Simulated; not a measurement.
Reactions of `N#C[O][GaH2]`.

Calculated with an electronic-structure code (gas phase, PBE0-D4/def2-TZVP geometries, no zero-point term in ΔE). CCSD(T)/CBS adds triple-zeta CCSD(T) − MP2 to the extrapolated MP2 energy (def2 sets, frozen cores). This one scheme is used for every species, atoms too. DFT in def2-TZVPP. Open shells (•) are unrestricted, without spin–orbit coupling. Spin–orbit coupling would lower the free atoms: a little for C, O; clearly for Ga. For Ga outer-core shells are correlated without core-valence functions, so the limit isn't a true one: a few kJ/mol of doubt a bond, and 10 to 20 or more in all where bonds break to atoms. Scalar relativity is left out up to krypton. Each species was taken in one conformer, which may not be the lowest. Close contacts that the SMILES don't draw, and that count in the energies: Ga···O 2.20 Å in `O[Si](O)(O)[O][GaH2]`.

| reaction | CCSD(T)/def2-SVP (kJ/mol) | PBE-D4 (kJ/mol) | ωB97X-V (kJ/mol) |
| --- | --- | --- | --- |
| `N#C[O][GaH2]` + `N=CO` → `O/C=[N]/[GaH2]` + `N#CO` | 61 | 62 | 70 |
| `N#C[O][GaH2]` + `O=CO` → `N#COC=O` + `[OH][GaH2]` | 71 | 73 | 75 |
| `N#C[O][GaH2]` + `B1CN1` → `[GaH2][N]1BC1` + `N#CO` | 35 | 37 | 39 |
| `N#C[O][GaH2]` + dimethylamine → `C[N](C)[GaH2]` + `N#CO` | 39 | 43 | 53 |
| `N#C[O][GaH2]` + `C1CC1` → `N#CC1CC1` + `[OH][GaH2]` | -45 | -44 | -47 |
| `N#C[O][GaH2]` → C• + Ga• + 2 H• + N• + O• | 2039 | 2265 | 2188 |
| `N#C[O][GaH2]` + `BO` → `B[O][GaH2]` + `N#CO` | 40 | 44 | 43 |
| `N#C[O][GaH2]` + `O[SiH](S)Cl` → `S[SiH](Cl)[O][GaH2]` + `N#CO` | 1 | 14 | 12 |
| `N#C[O][GaH2]` + orthosilicic acid → `O[Si](O)(O)[O][GaH2]` + `N#CO` | -10 | 11 | 9 |

**Question.** Give the CCSD(T)/CBS values in the same order. (Estimate.)

**Answer.** The program gave: 66, 69, 33, 43, -59, 2172, 44, 10, 7 kJ/mol.

Largest T1 diagnostic: 0.017, for `N#COC=O`.

Wall-clock times of runs on species here (4 to 12 atoms): PBE-D4/def2-TZVPP single point (19 runs), 0.75 to 8.5 s each on 2 to 4 threads, plus one NVIDIA H100 GPU for one of the runs; PBE0-D4/def2-TZVP vibrational analysis (19 runs), 13 s to 4.1 min each on 2 to 4 threads, plus one NVIDIA H100 GPU for one of the runs. They ran on various AMD EPYC, Arm Neoverse and Intel Xeon processors (where recorded). Some hosts and some GPUs were shared with other jobs. The program was a development build.
